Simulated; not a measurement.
Which method gave which barrier?

Saddle point of C$_{3}$H$_{8}$AlN, closed shell (CH₅Al ([CH3][AlH2]) + C₂H₃N (CC#N) → C₃H₈AlN ([CH3][C]([CH3])[N][AlH2]); bonds formed: C2–C6; dative contacts that become bonds: Al1–N5; bonds broken: Al1–C2), PBE0-D4/def2-TZVP structure:

```xyz
13
angstrom
Al -0.9920 -1.2783 0.9341
C -0.3000 0.7530 0.8533
H -2.5616 -1.2026 0.7347
H -0.2783 -1.9037 2.2024
N -0.0661 -1.6683 -0.6927
C 0.2788 -0.5167 -0.6828
C 1.0661 0.4505 -1.4692
H -0.9162 0.7687 1.7684
H -0.7240 1.5146 0.2021
H 0.7057 1.0260 1.1671
H 1.8598 0.8908 -0.8661
H 0.4281 1.2541 -1.8383
H 1.4998 -0.0882 -2.3127
```

Program: an electronic-structure code. Basis: def2-TZVPP, with def2-QZVPP for the basis limit. Cores are frozen in the correlated methods. Extrapolation: Hartree–Fock as exp(−7.88 √X), correlation as X^−2.97. Four methods, as single points on the PBE0-D4 structures, gave these electronic barriers from the start structure: 25.19, 26.97, 29.70, 42.69 kcal/mol.

(1) The methods were, in alphabetical order, BLYP-D4, HF, MP2, PBE0-D4. Which gave which? (Judge from chemistry; the calculation decides.)

T1 diagnostic: at most 0.015.

## Answers

(1) The calculation gives: PBE0-D4 25.19; BLYP-D4 26.97; MP2 29.70; HF 42.69 kcal/mol. For comparison, CCSD(T) at an estimated basis limit (MP2 extrapolated from triple and quadruple zeta, plus CCSD(T) − MP2 in triple zeta) gives 28.69 kcal/mol.

Labels in which every atom is bracketed show which atoms are joined, not bond orders.

For scale, one of the runs: CCSD(T)/def2-TZVPP, 278 basis functions, launched by `dft run in.yaml --threads 8 --pin off --events-out ev --progress --plain --max-ram 19148MiB`. Time: 57 s of wall clock on 8 CPU threads of an Intel Xeon Platinum 8488C; the host was shared. Peak host memory: 7.8 GiB.
